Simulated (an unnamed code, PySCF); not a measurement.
This unnamed-code input computes a CCSD(T)/cc-pVDZ energy:

Unnamed-code input:
```yaml
crystal:
  periodic: [false, false, false]
  atoms:
    - {symbol: C, position_ang: [-0.00000000, -0.00000000, -1.94831721]}
    - {symbol: C, position_ang: [-0.00000000, -0.00000000, -0.64335194]}
    - {symbol: C, position_ang: [0.00000000, 0.00000000, 0.64335194]}
    - {symbol: C, position_ang: [0.00000000, 0.00000000, 1.94831721]}
basis:
  gaussian:
    orbitals: cc-pVDZ
magnetization: {spin_polarized: true, initial_magnetization: 2}
correlation: {method: ccsd_t, electrons: outside_noble_gas}
```

Problem. Write the same calculation for PySCF and say what it gives.

Solution. 
```python
from pyscf import gto, scf, mp, cc as ccmod

mol = gto.M(
    atom='''
    C    -0.00000000   -0.00000000   -1.94831721
    C    -0.00000000   -0.00000000   -0.64335194
    C     0.00000000    0.00000000    0.64335194
    C     0.00000000    0.00000000    1.94831721
    ''',
    basis='cc-pvdz',
    charge=0,
    spin=2,
    symmetry='D2h',
    verbose=4,
)

mf = scf.UHF(mol)
mf.conv_tol = 1e-10
mf.max_cycle = 100
mf.kernel()
mp2 = mp.MP2(mf, frozen=4).run()
cc = ccmod.CCSD(mf, frozen=4)
cc.max_cycle = 100
cc.kernel()
et = cc.ccsd_t()
print(f'E(CCSD(T)) = {cc.e_tot + et:.9f}')
```
It gives -151.66370 Eh, and the unnamed code -151.66370 Eh, a difference of 0.00 mEh, from the treatment of integrals.
